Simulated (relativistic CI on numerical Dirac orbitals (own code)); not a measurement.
# Np⁶⁴⁺: computed level list

Computed by Dirac-Coulomb-Breit CI, orbitals from a KLI potential per configuration, model QED (radiative potential, 1s self-energy scaled to tabulated hydrogen-like ionisation energies), unscaled Slater integrals (own radial code, finite nucleus).

CI space (outside the closed core [Ar]): 3d10 4s, 3d10 4p, 3d10 4d, 3d10 4f, 3d10 5s, 3d10 5p, 3d10 5d, 3d10 5f, 3d10 5g, 3d9 4p2, 3d9 4s2, 3d10 6s, 3d8 4s 4p2, 3d10 6p, 3d9 4p 4d, 3d10 6d. Levels of other configurations are missing.

| No. | Configuration | Term | J | E (eV) | % | jj configuration (%) |
| --- | --- | --- | --- | --- | --- | --- |
| 41 | 3d9 4p 4d | 4F° | 5/2 | 3575.88 | 32 | 3d5/2^5 4p1/2 4d3/2 (100) |
| 42 | 3d9 4p 4d | 4G° | 7/2 | 3576.79 | 28 | 3d5/2^5 4p1/2 4d3/2 (100) |
| 43 | 3d9 4p2(1D) | 2P | 1/2 | 3577.75 | 43 | 3d3/2^3 3d5/2^6 4p1/2 4p3/2 (100) |
| 44 | 3d9 4p2(1D) | 2F | 5/2 | 3580.54 | 52 | 3d3/2^3 3d5/2^6 4p1/2 4p3/2 (100) |
| 45 | 3d9 4p2(1D) | 2D | 3/2 | 3581.47 | 42 | 3d3/2^3 3d5/2^6 4p1/2 4p3/2 (100) |
| 46 | 3d9 4p 4d | 2P° | 3/2 | 3596.55 | 32 | 3d5/2^5 4p1/2 4d3/2 (100) |
| 47 | 3d9 4p 4d | 2F° | 7/2 | 3597.94 | 36 | 3d5/2^5 4p1/2 4d3/2 (100) |
| 48 | 3d9 4p 4d | 2D° | 5/2 | 3601.74 | 32 | 3d5/2^5 4p1/2 4d3/2 (100) |
| 49 | 3d9 4p 4d | 2P° | 1/2 | 3653.93 | 48 | 3d5/2^5 4p1/2 4d5/2 (99) |
| 50 | 3d9 4p 4d | 4F° | 9/2 | 3654.10 | 58 | 3d5/2^5 4p1/2 4d5/2 (100) |
| 51 | 3d9 4p 4d | 2D° | 3/2 | 3654.84 | 51 | 3d5/2^5 4p1/2 4d5/2 (99) |
| 52 | 3d9 4p 4d | 2H° | 11/2 | 3657.75 | 41 | 3d5/2^5 4p1/2 4d5/2 (100) |
| 53 | 3d9 4p 4d | 2D° | 5/2 | 3660.52 | 31 | 3d5/2^5 4p1/2 4d5/2 (100) |
| 54 | 3d9 4p 4d | 4D° | 7/2 | 3662.10 | 30 | 3d5/2^5 4p1/2 4d5/2 (100) |
| 55 | 3d9 4p 4d | 2P° | 3/2 | 3663.04 | 29 | 3d5/2^5 4p1/2 4d5/2 (100) |
| 56 | 3d9 4p 4d | 2F° | 7/2 | 3663.57 | 29 | 3d5/2^5 4p1/2 4d5/2 (100) |
| 57 | 3d9 4p 4d | 2F° | 5/2 | 3664.69 | 38 | 3d5/2^5 4p1/2 4d5/2 (99) |
| 58 | 3d9 4p 4d | 2G° | 9/2 | 3665.68 | 37 | 3d5/2^5 4p1/2 4d5/2 (100) |
| 59 | 3d9 4p 4d | 4D° | 1/2 | 3696.82 | 44 | 3d5/2^5 4p1/2 4d5/2 (86) |
| 60 | 3d9 4p2(3P) | 4F | 9/2 | 3720.06 | 66 | 3d5/2^5 4p3/2^2 (100) |
| 61 | 3d9 4p2(1D) | 2F | 7/2 | 3720.16 | 53 | 3d5/2^5 4p3/2^2 (100) |
| 62 | 3d9 4p2(3P) | 2P | 1/2 | 3722.08 | 69 | 3d5/2^5 4p3/2^2 (100) |
| 63 | 3d9 4p2(3P) | 2D | 5/2 | 3725.38 | 62 | 3d5/2^5 4p3/2^2 (100) |
| 64 | 3d9 4p2(3P) | 2P | 3/2 | 3726.32 | 48 | 3d5/2^5 4p3/2^2 (100) |
| 65 | 3d9 4p2(1S) | 2D | 5/2 | 3737.96 | 65 | 3d5/2^5 4p3/2^2 (100) |
| 66 | 3d9 4p 4d | 4H° | 7/2 | 3768.54 | 60 | 3d3/2^3 3d5/2^6 4p1/2 4d3/2 (100) |
| 67 | 3d9 4p 4d | 2D° | 3/2 | 3773.55 | 44 | 3d3/2^3 3d5/2^6 4p1/2 4d3/2 (100) |
| 68 | 3d9 4p 4d | 4G° | 5/2 | 3778.25 | 46 | 3d3/2^3 3d5/2^6 4p1/2 4d3/2 (100) |
| 69 | 3d9 4p 4d | 2P° | 1/2 | 3786.10 | 50 | 3d3/2^3 3d5/2^6 4p1/2 4d3/2 (99) |
| 70 | 3d9 4p 4d | 2F° | 5/2 | 3797.22 | 40 | 3d3/2^3 3d5/2^6 4p1/2 4d3/2 (100) |

Energies count from the lowest computed level; ° marks odd parity. Percentages are summed over parent terms; the parents shown are those of the largest component, closed shells are left out there. Filled j subshells are mostly left out of the jj labels.

The mean weight of the leading LS term, summed over parents, in these 30 levels is 44 %, and that of the leading jj configuration (from the same eigenvectors) 99 %, so the LS labels are nominal.

At this charge energies of transitions that change n are usually good to better than 1 %, and those within a shell (Δn = 0) to a few per cent.

LS names give the leading component of a level, which can be under half, so a name can repeat, a term be missing and a line seem to break the LS rules.

The calculation behind this took 1.2 s (wall time) on one thread (processor not recorded).
